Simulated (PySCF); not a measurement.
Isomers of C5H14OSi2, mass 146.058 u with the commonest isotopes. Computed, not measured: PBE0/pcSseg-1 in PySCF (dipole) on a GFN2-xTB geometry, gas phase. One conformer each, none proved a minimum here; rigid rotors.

Problem. Order these by rotational constant C, largest first.
A. `[CH3:1][CH2:2][O:3][CH:4]1[CH2:5][SiH2:6][SiH2:7][CH2:8]1` with C1–C2–O3–C4 -178°, C2–O3–C4–C5 -75°, O3–C4–C5–Si6 -52°, C4–C5–Si6–Si7 -30°, C5–Si6–Si7–C8 -1°, Si6–Si7–C8–C4 31°
B. `[CH2:1]=[CH:2][CH2:3][Si:4]([CH3:5])([CH3:6])[O:7][SiH3:8]` with C1–C2–C3–Si4 -107°, C2–C3–Si4–C5 -75°, C3–Si4–O7–Si8 -18°
C. `[CH3:1][CH2:2][Si@@H:3]1[CH2:4][O:5][C@@H:6]([SiH3:7])[CH2:8]1` with C1–C2–Si3–C4 177°, C2–Si3–C4–O5 -136°, Si3–C4–O5–C6 42°, C4–O5–C6–Si7 -176°, O5–C6–C8–Si3 33°
D. `[CH3:1][CH2:2]/[C:3](=[CH:4]\[SiH3:5])[Si@@H:6]([CH3:7])[OH:8]` with C1–C2–C3–C4 111°, C2–C3–Si6–C7 104°, C3–Si6–O8–H -57°
E. `[CH3:1][CH2:2]/[C:3](=[CH:4]/[SiH3:5])[Si@H:6]([CH3:7])[OH:8]` with C1–C2–C3–C4 103°, C2–C3–Si6–C7 -119°, C3–Si6–O8–H 60°
F. `[CH3:1]/[CH:2]=[CH:3]\[CH2:4][SiH2:5][CH2:6][O:7][SiH3:8]` with C2–C3–C4–Si5 96°, C3–C4–Si5–C6 -58°, C4–Si5–C6–O7 180°, Si5–C6–O7–Si8 180°
G. `[CH3:1][C@H:2]([CH2:3][SiH3:4])[C:5](=[O:6])[CH2:7][SiH3:8]` with C1–C2–C3–Si4 65°, C1–C2–C5–O6 -116°, C2–C5–C7–Si8 108°

Solution. A (960.9 MHz), B (829.1 MHz), E (779.1 MHz), D (668.8 MHz), G (629.4 MHz), C (609.6 MHz), F (506.8 MHz).

Problem. Order these by rotational constant A, largest first.
A. `[CH3:1][CH2:2]/[C:3](=[CH:4]/[SiH3:5])[Si@H:6]([CH3:7])[OH:8]` with C1–C2–C3–C4 103°, C2–C3–Si6–C7 -119°, C3–Si6–O8–H 60°
B. `[CH3:1][CH2:2]/[C:3](=[CH:4]\[SiH3:5])[Si@@H:6]([CH3:7])[OH:8]` with C1–C2–C3–C4 111°, C2–C3–Si6–C7 104°, C3–Si6–O8–H -57°
C. `[CH3:1][CH2:2][O:3][Si@H:4]([CH3:5])/[CH:6]=[CH:7]\[SiH3:8]` with C1–C2–O3–Si4 -167°, C2–O3–Si4–C5 176°, O3–Si4–C6–C7 37°
D. `[CH3:1][CH2:2][Si@@H:3]1[CH2:4][O:5][C@@H:6]([SiH3:7])[CH2:8]1` with C1–C2–Si3–C4 177°, C2–Si3–C4–O5 -136°, Si3–C4–O5–C6 42°, C4–O5–C6–Si7 -176°, O5–C6–C8–Si3 33°
E. `[CH3:1][C@H:2]([CH2:3][SiH3:4])[C:5](=[O:6])[CH2:7][SiH3:8]` with C1–C2–C3–Si4 65°, C1–C2–C5–O6 -116°, C2–C5–C7–Si8 108°
F. `[CH3:1]/[CH:2]=[CH:3]\[CH2:4][SiH2:5][CH2:6][O:7][SiH3:8]` with C2–C3–C4–Si5 96°, C3–C4–Si5–C6 -58°, C4–Si5–C6–O7 180°, Si5–C6–O7–Si8 180°
G. `[CH2:1]=[CH:2][CH2:3][Si:4]([CH3:5])([CH3:6])[O:7][SiH3:8]` with C1–C2–C3–Si4 -107°, C2–C3–Si4–C5 -75°, C3–Si4–O7–Si8 -18°

Solution. D (3083 MHz), F (2221 MHz), E (1969 MHz), B (1740 MHz), G (1414 MHz), A (1365 MHz), C (1297 MHz).

Problem. Order these by out-of-plane moment Σ m c² = (Ia + Ib − Ic)/2, smallest first.
A. `[CH3:1][CH2:2]/[C:3](=[CH:4]/[SiH3:5])[Si@H:6]([CH3:7])[OH:8]` with C1–C2–C3–C4 103°, C2–C3–Si6–C7 -119°, C3–Si6–O8–H 60°
B. `[CH3:1]/[CH:2]=[CH:3]\[CH2:4][SiH2:5][CH2:6][O:7][SiH3:8]` with C2–C3–C4–Si5 96°, C3–C4–Si5–C6 -58°, C4–Si5–C6–O7 180°, Si5–C6–O7–Si8 180°
C. `[CH3:1][CH2:2][O:3][Si@H:4]([CH3:5])/[CH:6]=[CH:7]\[SiH3:8]` with C1–C2–O3–Si4 -167°, C2–O3–Si4–C5 176°, O3–Si4–C6–C7 37°
D. `[CH3:1][CH2:2]/[C:3](=[CH:4]\[SiH3:5])[Si@@H:6]([CH3:7])[OH:8]` with C1–C2–C3–C4 111°, C2–C3–Si6–C7 104°, C3–Si6–O8–H -57°
E. `[CH3:1][CH2:2][Si@@H:3]1[CH2:4][O:5][C@@H:6]([SiH3:7])[CH2:8]1` with C1–C2–Si3–C4 177°, C2–Si3–C4–O5 -136°, Si3–C4–O5–C6 42°, C4–O5–C6–Si7 -176°, O5–C6–C8–Si3 33°
F. `[CH3:1][CH2:2][O:3][CH:4]1[CH2:5][SiH2:6][SiH2:7][CH2:8]1` with C1–C2–O3–C4 -178°, C2–O3–C4–C5 -75°, O3–C4–C5–Si6 -52°, C4–C5–Si6–Si7 -30°, C5–Si6–Si7–C8 -1°, Si6–Si7–C8–C4 31°
G. `[CH3:1][C@H:2]([CH2:3][SiH3:4])[C:5](=[O:6])[CH2:7][SiH3:8]` with C1–C2–C3–Si4 65°, C1–C2–C5–O6 -116°, C2–C5–C7–Si8 108°
H. `[CH2:1]=[CH:2][CH2:3][Si:4]([CH3:5])([CH3:6])[O:7][SiH3:8]` with C1–C2–C3–Si4 -107°, C2–C3–Si4–C5 -75°, C3–Si4–O7–Si8 -18°

Solution. E (31.39 u·Å²), B (33.50 u·Å²), G (67.17 u·Å²), D (74.25 u·Å²), C (86.06 u·Å²), A (90.74 u·Å²), H (92.56 u·Å²), F (114.51 u·Å²).

```tsv
SMILES	point group	Ia (u·Å²)	Ib (u·Å²)	Ic (u·Å²)	κ	μa (D)	μb (D)	μc (D)
C/C=C\C[SiH2]CO[SiH3]	C1	227.52	836.63	997.16	-0.89	0.90	1.10	0.38
CC/C(=C/[SiH3])[Si@H](C)O	C1	370.15	459.97	648.64	0.09	0.40	0.92	0.70
C=CC[Si](C)(C)O[SiH3]	C1	357.40	437.28	609.56	0.12	0.52	0.41	0.08
C[C@H](C[SiH3])C(=O)C[SiH3]	C1	256.64	680.67	802.97	-0.83	0.79	1.08	2.25
CC/C(=C\[SiH3])[Si@@H](C)O	C1	290.39	613.79	755.68	-0.71	0.31	0.16	1.14
CCO[Si@H](C)/C=C\[SiH3]	C1	389.69	432.02	649.60	0.51	0.20	0.20	0.79
CCOC1C[SiH2][SiH2]C1	C1	258.93	496.01	525.92	-0.88	1.23	0.28	1.37
CC[Si@@H]1CO[C@@H]([SiH3])C1	C1	163.94	727.90	829.06	-0.93	1.97	0.67	0.68
```

Cost: 8 timed runs behind this (PBE0/pcSseg-1 NMR shielding; inputs of 22 atoms) needed 31 s to 4.2 min of wall time each (median 83 s), on one thread of various Arm Neoverse and Intel Xeon processors (where recorded). Some hosts were shared with other jobs.
